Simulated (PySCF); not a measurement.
Job file and geometry (Å, from GFN2-xTB) of an NMR shielding run on SMILES C1C([O][GeH3])CC12CCC2, C7H14GeO, GIAO PBE0/pcSseg-1 NMR shielding, non-relativistic, gas phase (PySCF); density fitting, a coarse starting grid and PySCF grid level 2 are the driver's defaults:

```
$ OMP_NUM_THREADS=1 python probes_run.py task.json out

{"job": {"kind": "nmr", "xc": "PBE0", "basis": "pcSseg-1"}, "charge": 0, "multiplicity": 1}
Ge     3.789400     0.223248    -0.572195
O      2.325243    -0.714762    -0.648799
C      1.202142    -0.629823     0.184470
C     -0.044673    -1.322632    -0.388626
C     -0.867098    -0.059171    -0.093987
C     -1.968340    -0.112322     0.976211
C     -2.988818     0.410019    -0.046790
C     -1.883535     0.478523    -1.111406
C      0.433908     0.701332     0.201892
H      4.528132    -0.363098    -1.721503
H      4.490498     0.014875     0.743786
H      3.499724     1.689365    -0.750333
H      1.449270    -0.978474     1.193240
H      0.069926    -1.511355    -1.454189
H     -0.359809    -2.235531     0.112160
H     -1.797186     0.552085     1.821409
H     -2.175625    -1.112048     1.353543
H     -3.428469     1.371735     0.207730
H     -3.787798    -0.290688    -0.277595
H     -2.037319    -0.172483    -1.969856
H     -1.661698     1.482830    -1.467792
H      0.736040     1.340992    -0.627088
H      0.471336     1.264368     1.133665
```

Question: Write the output of this run.

Answer: 
```
coarse grid: 83464 points
cycle   1  E = -2426.2521665257  dE =  6.245e-01  |g| = 1.127e+00  |ddm| = 4.441e+00
cycle   2  E = -2426.0165658463  dE =  2.356e-01  |g| = 1.558e+00  |ddm| = 1.877e+00
cycle   3  E = -2426.3911090337  dE = -3.745e-01  |g| = 2.894e-01  |ddm| = 1.436e+00
cycle   4  E = -2426.4053962927  dE = -1.429e-02  |g| = 7.419e-02  |ddm| = 2.547e-01
cycle   5  E = -2426.4062002868  dE = -8.040e-04  |g| = 1.421e-02  |ddm| = 7.239e-02
cycle   6  E = -2426.4062407452  dE = -4.046e-05  |g| = 5.662e-03  |ddm| = 1.950e-02
cycle   7  E = -2426.4062478000  dE = -7.055e-06  |g| = 6.725e-04  |ddm| = 5.575e-03
final grid: 177912 points
cycle   8  E = -2426.4062593578  dE = -2.130e-07  |g| = 7.416e-04  |ddm| = 3.991e-03
cycle   9  E = -2426.4062592832  dE =  7.469e-08  |g| = 9.678e-04  |ddm| = 1.553e-03
cycle  10  E = -2426.4062594777  dE = -1.946e-07  |g| = 8.960e-05  |ddm| = 8.538e-04
cycle  11  E = -2426.4062594792  dE = -1.444e-09  |g| = 3.119e-05  |ddm| = 9.395e-05
cycle  12  E = -2426.4062594793  dE = -1.473e-10  |g| = 6.582e-06  |ddm| = 2.696e-05
converged SCF energy = -2426.4062594793

GIAO shielding tensors (ppm)
atom      isotropic    diamagn.    paramagn.     s11        s22        s33       span
  0 Ge    1430.005    2755.318   -1325.313   1302.030   1342.242   1645.741    343.711
  1 O      295.032     402.938    -107.907    245.979    295.948    343.168     97.189
  2 C      119.617     250.880    -131.263     89.940    103.377    165.534     75.594
  3 C      135.832     248.779    -112.948    117.215    124.676    165.604     48.390
  4 C      157.502     247.983     -90.480    141.747    154.030    176.731     34.984
  5 C      150.007     247.599     -97.592    128.679    141.612    179.729     51.050
  6 C      172.648     255.280     -82.632    165.438    167.317    185.188     19.750
  7 C      150.139     247.246     -97.107    131.063    137.774    181.579     50.516
  8 C      138.256     249.895    -111.639    119.918    129.289    165.560     45.641
  9 H       27.235      28.284      -1.049     19.959     22.903     38.844     18.884
 10 H       27.028      28.131      -1.103     20.419     22.460     38.206     17.788
 11 H       26.834      28.790      -1.956     19.659     23.969     36.875     17.216
 12 H       27.595      33.141      -5.546     22.493     28.654     31.638      9.145
 13 H       29.612      32.218      -2.606     26.399     29.831     32.605      6.206
 14 H       29.255      32.358      -3.103     26.022     28.378     33.366      7.345
 15 H       29.670      31.519      -1.849     26.428     28.589     33.994      7.566
 16 H       29.656      31.442      -1.786     26.389     28.478     34.102      7.713
 17 H       29.802      29.897      -0.095     26.473     26.771     36.161      9.688
 18 H       29.792      29.724       0.068     26.509     26.706     36.162      9.653
 19 H       29.630      31.139      -1.509     26.230     28.702     33.958      7.727
 20 H       29.649      31.260      -1.612     26.265     28.864     33.818      7.553
 21 H       29.763      33.622      -3.859     25.741     30.328     33.222      7.481
 22 H       29.487      33.504      -4.017     25.977     29.406     33.079      7.101
```

Relativistic effects, spin–orbit coupling among them, are left out; they matter for Ge and for the light atoms bonded to it.

Size and cost of the density-fitted run: 247 basis functions, 120 s wall time on 1 thread of an Arm Neoverse N1, shared host; peak memory 1.2 GiB.
